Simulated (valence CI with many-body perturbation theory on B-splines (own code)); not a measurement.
# Forbidden lines of Ds36+

Method: valence CI with perturbative core correlation (CI+MBPT): six valence electrons over a frozen Dirac-Fock core [Xe] 4f14, radial functions for each j: 7 s, 7 p, 8 d, 6 f, 4 g, 1 h, with the one-electron correlation potential Σ1 (screened to all orders), the two-electron term Σ2, the three-electron term Σ3, Breit, model QED; selected single and double excitations, second order for the rest, scaled by the run's own slope (own B-spline code, finite nucleus).

No measured spectrum was set against this ion. As an estimate, large intervals hold to a few tenths of a per cent, small ones and those within an open d or f shell to about a per cent. Not all symmetries were solved, so the list stops early. Among the levels kept, up to 450 cm⁻¹ of a level comes from second order outside the variational space, and about a tenth of that is noise between levels of different J, which matters for small intervals. Only levels of the ground parity were solved; by the run's estimate the other parity begins above the list, which can be wrong where configurations are misplaced.

Lines 1 to 9 of 9 in falling wavelength, among levels below 35.447 eV, chosen from the decays that carry over 1 % of a level's rate. Wavelengths and rates use the calculated energies. Electric multipoles are in the length gauge with retardation, E1 and E2 with the static RPA response of the core. M1 uses the relativistic operator with retardation. Weak lines are less certain than strong ones. Lines between different terms over intervals too small for the method are left out, as are lines whose strength nearly cancels. The highest levels of a list are the least certain.

Levels are named by their leading jj configuration (3d3/2^4 stands for four electrons in 3d with j = 3/2), which in mixed levels can hold well under half, so a name can repeat and another be missing.

```
λ vac (nm)                  Upper                  Lower  Type   A (s⁻¹)  Branch %
     546.9  (5d3/2^4 5d5/2^2) J=2  (5d3/2^4 5d5/2^2) J=4    E2  4.42e-03     100.0
     211.1  (5d3/2^4 5d5/2^2) J=0  (5d3/2^4 5d5/2^2) J=2    E2  1.99e+00     100.0
     48.71  (5d3/2^3 5d5/2^3) J=1  (5d3/2^4 5d5/2^2) J=0    M1  6.34e+04      12.5
     41.53  (5d3/2^3 5d5/2^3) J=3  (5d3/2^4 5d5/2^2) J=2    M1  1.20e+05      27.4
     39.58  (5d3/2^3 5d5/2^3) J=1  (5d3/2^4 5d5/2^2) J=2    M1  4.43e+05      87.5
     38.60  (5d3/2^3 5d5/2^3) J=3  (5d3/2^4 5d5/2^2) J=4    M1  3.16e+05      72.4
     38.18  (5d3/2^3 5d5/2^3) J=4  (5d3/2^4 5d5/2^2) J=4    M1  3.87e+05      99.9
     35.27  (5d3/2^3 5d5/2^3) J=5  (5d3/2^4 5d5/2^2) J=4    M1  8.66e+04      98.7
     35.27  (5d3/2^3 5d5/2^3) J=5  (5d3/2^4 5d5/2^2) J=4    E2  1.03e+03       1.2
```

Cost: the run behind this needed 43 min of wall time on one thread of Intel Xeon at 2.3 GHz. The host was shared, so the time is rough.
